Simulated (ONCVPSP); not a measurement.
## Building the ONCV potential for At (BLYP, scalar-relativistic).

astatine (At), optimised norm-conserving Vanderbilt (ONCV), made with ONCVPSP 4.0.1 (BLYP, scalar-relativistic). Core [Xe] 4f14, reference 5d10 6s2 6p5. Waves: 6s: rc 1.55 bohr, ncon 3, nbas 7, qcut 5.3 1/bohr, 3 projectors, debl 2.1 Ha; 6p: rc 2.20 bohr, ncon 3, nbas 5, qcut 3.3 1/bohr, 2 projectors, debl 1.9 Ha; 5d: rc 1.45 bohr, ncon 4, nbas 9, qcut 10.5 1/bohr, 2 projectors, debl 2.3 Ha. Local part: polynomial inside 1.05 bohr (lpopt 2, dvloc0 4 Ha). Core correction: polynomial model core, fcfact 0.4.

All-electron outer shells of the reference configuration (BLYP, scalar-relativistic, ld1.x):

```
shell  level (eV)  outermost node (bohr)  outermost maximum (bohr)
   5s     -186.35                   0.43                      0.74
   5p     -116.59                   0.46                      0.81
   5d      -39.39                   0.49                      0.97
   6s      -19.25                   0.93                      1.70
   6p       -6.51                   1.07                      2.16
```

Problem. Is a potential produced?

Solution. No. ONCVPSP 4.0.1 stopped with "test_data: must have ncon+3 <= nbas <= ncon+5, l= 1": the input breaks a rule of the program on the basis size: nbas must lie between ncon + 3 and ncon + 5.

Timing: the ONCVPSP run behind this lasted 0.01 s of wall time on one thread (processor not recorded).
